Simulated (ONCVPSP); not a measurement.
# rhodium (Rh): ONCV pseudisation with PBE, fully relativistic reference atom.

ONCVPSP 4.0.1 input, shortened (lines: element, Z, core and valence counts, functional; n l f; lmax; l rc ep ncon nbas qcut; lloc lpopt rc5 dvloc0; l nproj debl; icmod fcfact rcfact), PBE, fully relativistic:

```
  Rh 45.00    6    4        4      upf
    1    0    2.00
    2    0    2.00
    2    1    6.00
    3    0    2.00
    3    1    6.00
    3    2   10.00
    4    0    2.00
    4    1    6.00
    4    2    8.00
    5    0    1.00
    2
    0    1.90    0.00    4    8    8.40
    1    1.80    0.00    4    7    6.70
    2    1.55    0.00    4    9    8.60
    4    2    1.00    1.00
    0    2    3.90
    1    1    0.40
    2    2    0.60
    1    0.30    0.00
```

Open shells are filled in proportion to 2j + 1.

All-electron outer shells of the reference configuration (PBE, scalar-relativistic, ld1.x):

| shell | level (eV) | outermost node (bohr) | outermost maximum (bohr) |
| --- | --- | --- | --- |
| 3d | -300.61 | – | 0.29 |
| 4s | -82.49 | 0.47 | 0.88 |
| 4p | -50.42 | 0.47 | 0.94 |
| 4d | -5.94 | 0.46 | 1.14 |
| 5s | -4.30 | 1.19 | 2.63 |

Task: Does the generator finish with these settings?

Result: Yes, a potential is produced and its reference levels are reproduced.

Task: Estimate the cutoffs (Ha) at which the residual kinetic energy of the hardest occupied pseudo-wave falls to 1 and 0.1 mHa per electron.

Result: 27 Ha and 31 Ha.

Task: What does a ghost test show?

Result: No bound ghost flagged; no localised positive-energy state flagged.

Task: Which valence shell sets the plane-wave cutoff?

Result: 4d: 27 Ha for 1 mHa per electron, against 18 Ha for 4s.

Task: Tests: 4s2 4p6 4d8 5s0; 4s2 4p6 4d7 5s0; 4s2 4p6 4d6 5s0; 4s2 4p6 4d7 5s2. Which has the largest error in its energy relative to the reference configuration, and how large is it?

Result: 4s2 4p6 4d6 5s0, with +11 meV (all-electron minus pseudo) on +59.47 eV.

Time and hardware: the ONCVPSP run behind this took 6.5 s on one thread (processor not recorded).
